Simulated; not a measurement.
`F[SiH2]CC[SiH3]` → `CC[SiH3]` + `F[SiH]` at 500 K and 1 bar (silylene formation by 1,1-elimination).

Isolated molecules relaxed with PBE0-D4/def2-TZVP; ΔE leaves out vibrations. CCSD(T)/CBS adds triple-zeta CCSD(T) − MP2 to the extrapolated MP2 energy (def2 sets, frozen cores). This one scheme is used for every species. Each species was taken in one conformer, which may not be the lowest.

| species | CCSD(T)/CBS energy (Eh) | H − E (kJ/mol) | S (J/(mol·K)) |
| --- | --- | --- | --- |
| `F[SiH2]CC[SiH3]` | -759.53495 | 319.0 | 456.4 |
| `CC[SiH3]` | -369.99568 | 274.1 | 352.5 |
| `F[SiH]` | -389.46371 | 40.7 | 260.3 |

H − E and S are ideal-gas, rigid-rotor, harmonic terms from PBE0-D4/def2-TZVP, for one conformer and one mirror image of each species. 1 Eh = 2625.50 kJ/mol, R = 8.31446 J/(mol·K).

**Question.** By hand: ΔE, ΔH, ΔS and ΔG.

**Answer.** ΔE = (-369.99568) + (-389.46371) − (-759.53495) = 0.07556 Eh = 198.4 kJ/mol. Δ(H − E) = 274.1 + 40.7 − 319.0 = -4.2, so ΔH = 194.2 kJ/mol. ΔS = 352.5 + 260.3 − 456.4 = 156.4 J/(mol·K). ΔG = 194.2 − 500 × (156.4)/1000 = 116.0 kJ/mol.

**Question.** By hand: the equilibrium constant, and the temperature at which ΔG would vanish if ΔH and ΔS stayed fixed.

**Answer.** log₁₀ K = −ΔG/(RT ln 10) = -12.1. ΔG = 0 at ΔH/ΔS = 1242 K.

The number of gas molecules changes by +1, which sets the sign of ΔS. A doubt of 5 kJ/mol in ΔE shifts log₁₀ K by 0.5 here. Other conformers and mirror images would add mixing entropy, several J/(mol·K) or more a flexible species. Modes under 60 cm⁻¹, often nearly free rotors, make the harmonic entropy too high. These are equilibria of isolated gas molecules and say nothing of rates. Largest T1 diagnostic: 0.015 (customary marks: 0.02 for closed shells, 0.045 for open ones).

Wall times of runs on species here (3 to 14 atoms): PBE0-D4/def2-TZVP relaxation (3 runs), 3 to 16 s each; PBE0-D4/def2-TZVP vibrational analysis (3 runs), 3.7 s to 1.7 min each. They ran on 2 to 4 threads of AMD EPYC 9R45 (where recorded). Some hosts were shared, so the times are rough. The program was a development build.
